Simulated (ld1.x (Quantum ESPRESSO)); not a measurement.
**Logarithmic derivatives: Ti (Z = 22), PAW**

| Property | Result |
| --- | --- |
| Element | Ti |
| Generator | ld1.x (Quantum ESPRESSO) 7.5 |
| Type | PAW |
| Functional | PBE |
| Relativity | fully relativistic |
| Frozen core | [Ne] |
| Valence charge | 12 |
| Reference configuration | 3s2 3p6 3d2 4s2 4p0 |
| Partial waves | 3s (bound): rcut 1.80, rcutus 2.00 bohr; 4s (bound): rcut 1.80, rcutus 2.00 bohr; 3p (bound): rcut 1.50, rcutus 2.32 bohr; 4p (bound, empty): rcut 1.50, rcutus 2.32 bohr; 3d (bound): rcut 1.30, rcutus 1.75 bohr; 3d channel at 1.9 Ry: rcut 1.30, rcutus 1.75 bohr |
| Local potential | all-electron potential smoothed inside 1.95 bohr (lloc = -2) |
| Core correction | Bessel-smoothed model core inside 0.95 bohr |
| Augmentation charge | BESSEL, radius 1.20 bohr |

Open shells are filled in proportion to 2j + 1 (rel_dist='average').

The phase is arctan(r·u′/u) with u = r·R(r), unwrapped; energies in Ry, scanned from -7 to 5 Ry. A pole is an energy at which the radial function vanishes at the test radius. The pseudo phase is shifted by a multiple of π to meet the all-electron one at the reference energy, and phase errors are pseudo minus all-electron; the curves can meet again beyond the range given. Levels narrower than the energy grid can be missing from the lists of poles.

**Question.** For each channel, where are the poles, and over which energies does the pseudopotential scatter like the atom?

**Answer.**

```csv
channel,radius (bohr),reference energy (Ry),"poles, all-electron","poles, pseudo",unbroken range about the reference energy with phases within 0.05 rad,phase error 1 Ry above the reference energy (rad)
s,2.56,-0.33,"-4.57, 2.62","-4.57, 2.59",the whole range,-0.001
p1/2,2.56,-0.11,"-2.82, 3.53","-2.82, 3.52",the whole range,-0.002
p3/2,2.56,-0.11,"-2.77, 3.57","-2.77, 3.56",the whole range,-0.002
d3/2,2.56,-0.32,"-0.01, 4.92","-0.01, 4.94",the whole range,+0.000
d5/2,2.56,-0.31,"-0.00, 4.92","-0.00, 4.95",the whole range,+0.000
```

The ghost test of this file was not conclusive.

Phases in the d3/2 channel:

```csv
E (Ry),all-electron,pseudo
-7.00,1.424,1.424
-6.48,1.418,1.418
-5.96,1.411,1.411
-5.44,1.404,1.404
-4.92,1.395,1.395
-4.40,1.385,1.385
-3.88,1.373,1.373
-3.36,1.358,1.358
-2.84,1.338,1.338
-2.32,1.312,1.312
-1.80,1.272,1.272
-1.28,1.198,1.198
-0.76,0.964,0.964
-0.24,-1.217,-1.217
0.28,-1.726,-1.725
0.80,-1.894,-1.894
1.32,-2.115,-2.115
1.84,-2.672,-2.672
2.36,-3.795,-3.794
2.88,-4.318,-4.318
3.40,-4.509,-4.508
3.92,-4.606,-4.606
4.44,-4.669,-4.668
4.96,-4.716,-4.714
```

Time and hardware: the run behind this took 2 s of wall time on one thread (processor not recorded).
